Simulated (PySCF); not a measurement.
Two species compared at the same levels of theory.

First species: C5H14OSSi2.
Numbering: `[CH3:1][SiH2:2][O:3][C@@H:4]1[C@@H:5]([CH3:6])[Si@H:7]1[S:8][CH3:9]` (hydrogens: H10, H11, H12 on C1; H13, H14 on Si2; H15 on C4; H16 on C5; H17, H18, H19 on C6; H20 on Si7; H21, H22, H23 on C9)

Structure used (GFN2-xTB), in Å, numbered top down from 1:
```xyz
23
C5H14OSSi2 angstrom
C      2.6395    2.2170    0.0533
Si     3.1633    0.3890    0.0460
O      1.9546   -0.5945   -0.4053
C      0.6849   -0.7560    0.1201
C     -0.3532   -1.3731   -0.8290
C     -1.1586   -2.5437   -0.3135
Si    -0.7031    0.4276   -0.3623
S     -2.1626    0.8102    1.1444
C     -3.6736    0.8191    0.1225
H      3.4636    2.8682    0.3264
H      2.2875    2.5306   -0.9266
H      1.8331    2.3951    0.7620
H      4.1118    0.0701   -1.0128
H      3.6501    0.0461    1.3886
H      0.7060   -1.1764    1.1239
H      0.0566   -1.5451   -1.8186
H     -1.6167   -2.3012    0.6437
H     -0.5171   -3.4133   -0.1735
H     -1.9452   -2.8108   -1.0173
H     -0.5207    1.4950   -1.3246
H     -3.7892   -0.1416   -0.3669
H     -4.5033    0.9973    0.7978
H     -3.6124    1.6175   -0.6090
```

Second species: C8H10NP.
SMILES: `C=CC1=PC=CN1C1CC1`

Levels: PBE0/pcSseg-1 for dipole moment, HOMO energy, LUMO energy and HOMO–LUMO gap; GFN2-xTB for rotational constant A and rotational constant C. Geometries: GFN2-xTB. Each species is one conformer at its optimised geometry, gas phase, non-relativistic unless stated. Electronic properties by PySCF.

The conformers computed, where there is a choice (atom-mapped SMILES and torsion angles):
- `[CH3:1][SiH2:2][O:3][C@@H:4]1[C@@H:5]([CH3:6])[Si@H:7]1[S:8][CH3:9]`: C1–Si2–O3–C4 -57°, Si2–O3–C4–C5 159°, C5–Si7–S8–C9 -86°
- `[CH2:1]=[CH:2][c:3]1[p:4][cH:5][cH:6][n:7]1[CH:8]1[CH2:9][CH2:10]1`: C1–C2–C3–P4 6°, C6–N7–C8–C9 -47°

```
             property   column X   column Y
        dipole moment     1.67 D     3.95 D
          HOMO energy   -6.41 eV   -5.73 eV
          LUMO energy   -0.12 eV   -1.15 eV
        HOMO–LUMO gap    6.29 eV    4.58 eV
rotational constant A  1.550 GHz  1.714 GHz
rotational constant C  0.434 GHz  0.686 GHz
```

Which column belongs to which species?

Column X is the first species and column Y the second. The first has 23 atoms and 96 electrons, the second 20 and 80.

How does each property change from the first species to the second?

dipole moment +2.28 D; HOMO energy +0.68 eV; LUMO energy -1.03 eV; HOMO–LUMO gap -1.71 eV; rotational constant A +0.164 GHz; rotational constant C +0.252 GHz.

On the first: A dipole of 1.67 D is allowed in C1, and pure rotational transitions are dipole-allowed. The dipole equals about 5.6 × 10⁻³⁰ C·m (1 D = 3.33564 × 10⁻³⁰ C·m).

On the second: In atomic units the dipole is 1.56 e·bohr (1 au = 2.5417 D).

Cost: of two timed runs behind this (PBE0/pcSseg-1 NMR shielding; inputs of 20 to 23 atoms), the shorter took 2.4 min of wall time and the longer 2.6 min, on one thread of Intel Xeon at 2.5 GHz (where recorded). Some hosts were shared, so the times are rough.
